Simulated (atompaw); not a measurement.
Plane-wave convergence, PAW (atompaw) potential for tellurium (Te)

- Element: tellurium
- Generator: atompaw 4.2.0.5
- Type: PAW
- Functional: PBEsol
- Relativity: scalar-relativistic
- Frozen core: [Kr] 4d10
- Valence charge: 6
- Reference configuration: 5s2 5p4
- Partial waves: 5s (bound): rc 2.55 bohr; 5s channel at 0.75 Ry: rc 2.55 bohr; 5p (bound): rc 2.55 bohr; 5p channel at 0.7 Ry: rc 2.55 bohr
- Local potential: bessel scheme, radius 1.75 bohr
- Core correction: smooth core density matched at 1.50 bohr
- Augmentation charge: sinc compensation charge, radius 2.45 bohr; PAW radius 2.55 bohr; waves and projectors: custom rrkj gramschmidtortho

The pseudo-atom Hamiltonian at the reference potential is diagonalised in spherical Bessel functions j_l(qr) that vanish at 20 bohr, with q² up to the cutoff. All-electron valence levels (Ry): 5s -1.1137, 5p -0.4386.

Problem. How do the lowest levels (Ry) of each channel move with the cutoff, and are there ghosts?

Solution.

```csv
cutoff (Ry),s #1,s #2,p #1,p #2,d #1,d #2,f #1,Σ f·Δε (mRy)
8,-1.1136,-0.0316,-0.4367,0.0275,0.0282,0.0868,0.1131,8.1
10,-1.1137,-0.0316,-0.4382,0.0274,0.0216,0.0840,0.1131,2.1
12,-1.1137,-0.0316,-0.4386,0.0274,0.0176,0.0827,0.1131,0.5
15,-1.1137,-0.0316,-0.4386,0.0274,0.0158,0.0821,0.1131,0.2
18,-1.1137,-0.0316,-0.4386,0.0274,0.0150,0.0819,0.1131,0.2
400,-1.1137,-0.0316,-0.4387,0.0274,0.0149,0.0818,0.1131,0.0
```

Result: no extra level below or beside the all-electron valence levels (s, p, d, f tested); 10 mRy is reached at 8 Ry and 1 mRy at 12 Ry.

Cost: the atompaw run behind this took 5.5 s of wall time on one thread (processor not recorded).
